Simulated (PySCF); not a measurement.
## Ionisation energy along the 7-electron series

Calculated with PySCF 2.14 and a two-component X2C-1e Hamiltonian (Gaussian nucleus, no Breit or QED terms), each ion in its own even-tempered basis scaled to its charge; GMP2 freezes nothing and drops the highest virtual spinors. Values in eV. NIST values: (m) measured, (s) semi-empirical, (t) theoretical.

| ion | configuration | GHF (spin-free) | GMP2 (spin-free) | GHF (screened spin-orbit) | GMP2 (screened spin-orbit) | NIST |
| --- | --- | --- | --- | --- | --- | --- |
| Fr⁸⁰⁺ | [He] 2s2 2p3 | 24501.9 | 24502.3 | 23598.7 | 23599.2 | 23570 ± 150 (t) |
| Ac⁸²⁺ | [He] 2s2 2p3 | 25773.7 | 25774.2 | 24781.6 | 24782.2 | 24760 ± 170 (t) |

(1) Fill in the row of Ra⁸¹⁺.

Results:

(1) configuration: [He] 2s2 2p3; GHF (spin-free): 25133.1; GMP2 (spin-free): 25133.5; GHF (screened spin-orbit): 24186.3; GMP2 (screened spin-orbit): 24186.8; NIST: 24160 ± 160 (t).
